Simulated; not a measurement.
A made-up structure of C₂HBCl, doublet:

Cl1  (0.064, -1.025, 1.405)
C2  (-0.366, -0.269, 0.234)
B3  (-1.267, 0.220, -0.745)
C4  (0.266, 0.384, -0.423)
H5  (1.304, 0.691, -0.471)
(Å)

It is relaxed with PBE-D4/def2-SVP and then PBE0-D4/def2-TZVP. Atoms count as bonded within 1.22 times the sum of their covalent radii (H–H: 0.88 Å). The end point is not checked to be a true minimum.

(1) Does its bonding change? (Judge from chemistry; the calculation decides.)

## Answers

(1) Computed: No: no bond forms or breaks.

Where it ends: The first stage lowers the energy by 4.44 eV in 8 steps. It ends as C₂HBCl ([Cl][C]1[B][CH]1):
```
5
angstrom
Cl -0.0740 -1.2664 1.6821
C -0.3739 -0.3321 0.3156
B -1.1434 0.2735 -0.7737
C 0.2955 0.4732 -0.5336
H 1.2958 0.8519 -0.6904
```

Labels in which every atom is bracketed show which atoms are joined, not bond orders.

For scale, one of the runs: PBE0-D4/def2-TZVP relaxation, 136 basis functions, launched by `dft run in.yaml --threads 2 --pin off --events-out ev --progress --plain --max-ram 4352MiB`. Hardware: 2 CPU threads of an Arm Neoverse V1, shared host. Wall time about 27 s.
